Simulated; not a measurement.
```yaml
crystal:
  periodic: [false, false, false]
  atoms:
    - {symbol: Si, position_ang: [-1.843525, 0.194687, 0.176823]}
    - {symbol: O, position_ang: [-0.512769, -0.282815, 1.029832]}
    - {symbol: C, position_ang: [0.750538, 0.174789, 0.714615]}
    - {symbol: O, position_ang: [1.754450, -0.841578, 0.824388]}
    - {symbol: Si, position_ang: [1.671456, -0.359666, -0.775144]}
    - {symbol: H, position_ang: [-2.083857, 1.654747, 0.325983]}
    - {symbol: H, position_ang: [-1.647792, -0.104245, -1.268126]}
    - {symbol: H, position_ang: [-2.982223, -0.570200, 0.730888]}
    - {symbol: H, position_ang: [1.012865, 1.066632, 1.286459]}
    - {symbol: H, position_ang: [2.855580, 0.349401, -1.308469]}
    - {symbol: H, position_ang: [1.090477, -1.338751, -1.716648]}
basis:
  gaussian: {orbitals: cc-pVTZ}
hamiltonian: {xc: {name: BHLYP}, dispersion: d3bj}
```

```sh
$ dft run in.yaml --threads 4 --pin off --events-out ev --progress --plain --max-ram 10444MiB
```

Shortened log:

```
Functional definition: BHLYP
1558 factors; their error is unknown
mean field evaluation 1: about -20978.5341 eV, gradient 5.4e1 eV
mean field evaluation 2: about -20973.4850 eV, gradient 7.5e1 eV
mean field evaluation 4: about -20983.5917 eV, gradient 3.1e0 eV
mean field evaluation 8: about -20983.6085 eV, gradient 2.7e-2 eV
mean field evaluation 16: about -20983.7859 eV, gradient 4.5e-5 eV
mean field -20983.78586782 eV, -771.1399073216 hartree, gradient 4.5e-5 eV, S^2 0.000000; 0 other end points of the search recorded, 0 dependent functions left out
reference -20983.78606175 eV, -771.1399144483 hartree; 28, 28 occupied and 214, 214 virtual orbitals, 1558 factors
Total energy: -20984.13283505 eV, -771.1526581318 hartree
```

Hardware: 4 threads of an Arm Neoverse V2 on a shared host. Wall time 2.8 s, peak host memory 0.5 GiB.
